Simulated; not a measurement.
Reactions of CH$_{7}$FSiSn (`C[SiH2][SnH2][F]`).

Computed with an electronic-structure code on PBE0-D4/def2-TZVP structures; ΔE is electronic, products minus reactants. CCSD(T)/CBS is the MP2 limit (def2-TZVPP, def2-QZVPP) plus CCSD(T) − MP2 in def2-TZVPP, frozen cores. This one scheme is used for every species, atoms too. Open shells (•) are unrestricted, without spin–orbit coupling. Spin–orbit coupling would lower the free atoms: a little for C, F, Si; strongly for Sn. def2 core potentials past Kr. For Br, Sn, Te outer-core shells are correlated without core-valence functions, so the limit isn't a true one: a few kJ/mol of doubt a bond, and 10 to 20 or more in all where bonds break to atoms. Scalar relativity is left out up to krypton. One conformer a species, not always the lowest.

```
                                                            reaction  HF/CBS(def2) (kJ/mol)
            `C[SiH2][SnH2][F]` + CH₃OH → `C[O][SnH2][F]` + `C[SiH3]`                    -11
              `C[SiH2][SnH2][F]` + H₂O → `[OH][SnH2][F]` + `C[SiH3]`                    -18
                     `C[SiH2][SnH2][F]` + H₂ → `C[SiH2][SnH3]` + H–F                     36
                     `C[SiH2][SnH2][F]` → C• + F• + 7 H• + Si• + Sn•                   2567
`C[SiH2][SnH2][F]` + `[NH2][ZnH]` → `C[SiH2][NH][ZnH]` + `[F][SnH3]`                    -56
                         `C[SiH2][SnH2][F]` → `C[SiH]` + `[F][SnH3]`                    239
                `C[SiH2][SnH2][F]` + HBr → `C[SiH2]Br` + `[F][SnH3]`                    -90
              `C[SiH2][SnH2][F]` + HBr → `[F][SnH2][Br]` + `C[SiH3]`                   -104
                   `C[SiH2][SnH2][F]` + H₂ → `[F][SnH3]` + `C[SiH3]`                    -23
`C[SiH2][SnH2][F]` + `OB(O)[TeH]` → `C[SiH2][Te]B(O)O` + `[F][SnH3]`                    -46
```

Task: Give the CCSD(T)/CBS values in the same order. (Best estimate.)

Result: the program gave: 0, 2, 37, 3461, -36, 267, -69, -79, 13, -41 kJ/mol.

Largest T1 diagnostic: 0.016, for `[NH2][ZnH]`.

Wall-clock times of runs on species here (2 to 13 atoms): PBE0-D4/def2-TZVPP single point (18 runs), 0.05 to 2.9 s each on 2 to 4 threads, plus one NVIDIA H100 GPU for one of the runs; PBE0-D4/def2-TZVP vibrational analysis (16 runs), 0.15 s to 2.6 min each on 2 to 4 threads. They ran on various AMD EPYC, Arm Neoverse and Intel Xeon processors (where recorded). Some hosts and some GPUs were shared, so the times are rough. The program was a development build.
